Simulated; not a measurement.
Reactions of ClH₅InNOSi (`[NH2][In]([Cl])[O][SiH3]`).

Computed with an electronic-structure code on PBE0-D4/def2-TZVP structures; ΔE is electronic, products minus reactants. CCSD(T)/CBS is the MP2 limit (def2-TZVPP, def2-QZVPP) plus CCSD(T) − MP2 in def2-TZVPP, frozen cores. This one scheme is used for every species, atoms too. Functionals use def2-TZVPP. B3LYP here is the variant with VWN-RPA as its local correlation; programs differ in this. Open shells (•) are unrestricted, without spin–orbit coupling. Spin–orbit coupling would lower the free atoms: a little for Cl, O, Si; strongly for In. def2 core potentials past Kr. Bonds to In are less sure, by a few kJ/mol each and by 10 to 20 or more in all where they break to atoms, as the def2 sets lack core-valence functions. Each species was taken in one conformer, which may not be the lowest.

```csv
reaction,B3LYP-D4 (kJ/mol),ωB97M-V (kJ/mol),ωB97X-V (kJ/mol),CCSD(T)/CBS(def2) (kJ/mol)
`[NH2][In]([Cl])[O][SiH3]` → Cl• + 5 H• + In• + N• + O• + Si•,3082,3121,3138,3140
`[NH2][In]([Cl])[O][SiH3]` + HCl → `[SiH3][O][In]([Cl])[Cl]` + NH₃,-96,-96,-96,-93
`[NH2][In]([Cl])[O][SiH3]` + HCl → `[NH2][In]([Cl])[Cl]` + `O[SiH3]`,-72,-74,-71,-66
`[NH2][In]([Cl])[O][SiH3]` + H₂O → `[OH][In]([Cl])[O][SiH3]` + NH₃,-9,-9,-10,-7
`[NH2][In]([Cl])[O][SiH3]` + H₂S → `[NH2][In]([SH])[O][SiH3]` + HCl,26,26,28,23
`[NH2][In]([Cl])[O][SiH3]` + H–F → `[F][In]([Cl])[O][SiH3]` + NH₃,-37,-36,-39,-28
`[NH2][In]([Cl])[O][SiH3]` + CH₄ → `[CH3][In]([NH2])[Cl]` + `O[SiH3]`,57,52,56,57
`[NH2][In]([Cl])[O][SiH3]` + `CC` → `C[CH2][In]([NH2])[Cl]` + `O[SiH3]`,59,57,61,59
`[NH2][In]([Cl])[O][SiH3]` + `CNC` → `C[N](C)[In]([NH2])[Cl]` + `O[SiH3]`,40,40,41,36
`[NH2][In]([Cl])[O][SiH3]` + `O[SiH3]` → `[SiH3][O][In]([Cl])[O][SiH3]` + NH₃,-24,-22,-24,-26
```

Largest T1 diagnostic: 0.015, for `[OH][In]([Cl])[O][SiH3]`.

Wall-clock times of runs on species here (2 to 14 atoms): PBE0-D4/def2-TZVPP single point (19 runs), 0.15 to 23 s each on 2 to 4 threads, plus one NVIDIA H100 GPU for 2 of the runs; PBE0-D4/def2-TZVP relaxation (19 runs), 0.6 s to 3.7 min each on 2 to 4 threads, plus one NVIDIA H100 GPU for 4 of the runs. They ran on various AMD EPYC and Arm Neoverse processors (where recorded). Some hosts and some GPUs were shared, and the program was a development build.
